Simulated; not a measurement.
Input (PBE/def2-TZVP):

Input:
```yaml
crystal:
  periodic: [false, false, false]
  atoms:
    - {symbol: Sb, position_ang: [-0.00000000, -0.00000000, -0.03312522]}
    - {symbol: H, position_ang: [0.00000000, 0.00000000, 1.68938604]}
basis:
  gaussian:
    orbitals: def2-TZVP
hamiltonian:
  xc: {name: PBE}
magnetization: {spin_polarized: true, initial_magnetization: 2}
relax: {f_tol: 0.003, max_steps: 100}
```

Output:

```
Functional definition: PBE
integrals: 0.01 GiB planned
427 factors; their error is unknown
mean field: 0.12 GiB planned
mean field evaluation 1: about -6552.1574 eV, gradient 7.4e0 eV
mean field evaluation 2: about -6552.0812 eV, gradient 8.9e0 eV
mean field evaluation 4: about -6552.6178 eV, gradient 3.2e-1 eV
mean field evaluation 8: about -6552.6126 eV, gradient 1.2e-2 eV
mean field -6552.61259371 eV, -240.8040712984 hartree, gradient 2.4e-5 eV, S^2 2.004326; 0 other end points of the search recorded, 0 dependent functions left out
the calculation of the forces begins
reference -6552.61262547 eV, -240.8040724658 hartree; 13, 11 occupied and 43, 45 virtual orbitals, 427 factors
relax step   1: F+E_penalty+E_count = -6552.61259371 eV  Δ(F+E_penalty+E_count) = +0.000e0 eV  max|allowed force component| = 1.399e-1 eV/Å  Δτ_max = 0.0000 Å  (25 SCF iters, accepted)
these checks for a lower state are left out or cut short: starts, cluster_reference, orbital_swaps, neighbouring_geometries, increment
integrals: 0.01 GiB planned
427 factors; their error is unknown
mean field: 0.12 GiB planned
mean field evaluation 16: about -6552.6186 eV, gradient 1.2e-3 eV
mean field -6552.61311891 eV, -240.8040905994 hartree, gradient 1.9e-5 eV, S^2 2.004438; 0 other end points of the search recorded, 0 dependent functions left out
the calculation of the forces begins
reference -6552.61315064 eV, -240.8040917653 hartree; 13, 11 occupied and 43, 45 virtual orbitals, 427 factors
relax step   2: F+E_penalty+E_count = -6552.61311891 eV  Δ(F+E_penalty+E_count) = -5.252e-4 eV  max|allowed force component| = 7.447e-2 eV/Å  Δτ_max = 0.0083 Å  (29 SCF iters, accepted)
these checks for a lower state are left out or cut short: starts, cluster_reference, orbital_swaps, neighbouring_geometries, increment
integrals: 0.01 GiB planned
427 factors; their error is unknown
mean field: 0.12 GiB planned
mean field -6552.61334062 eV, -240.8040987468 hartree, gradient 2.0e-5 eV, S^2 2.004396; 0 other end points of the search recorded, 0 dependent functions left out
the calculation of the forces begins
reference -6552.61337236 eV, -240.8040999133 hartree; 13, 11 occupied and 43, 45 virtual orbitals, 427 factors
relax step   3: F+E_penalty+E_count = -6552.61334062 eV  Δ(F+E_penalty+E_count) = -2.217e-4 eV  max|allowed force component| = 1.352e-3 eV/Å  Δτ_max = 0.0030 Å  (30 SCF iters, accepted)
integrals: 0.01 GiB planned
427 factors; their error is unknown
mean field: 0.12 GiB planned
mean field evaluation 32: about -6552.6133 eV, gradient 4.4e-5 eV
mean field -6552.61334062 eV, -240.8040987468 hartree, gradient 4.4e-5 eV, S^2 2.004396; 1 other end points of the search recorded, 0 dependent functions left out
the calculation of the forces begins
reference -6552.61337236 eV, -240.8040999133 hartree; 13, 11 occupied and 43, 45 virtual orbitals, 427 factors
Total energy: -6552.61337236 eV, -240.8040999133 hartree
Atom 0 at     0.000000     0.000000    -0.038451 Å, force     0.000000    -0.000000    -0.001352 eV/Å
Atom 1 at    -0.000000    -0.000000     1.694712 Å, force     0.000000     0.000000     0.001352 eV/Å
Dipole moment:     0.000000     0.000000    -0.059688 e Å
```
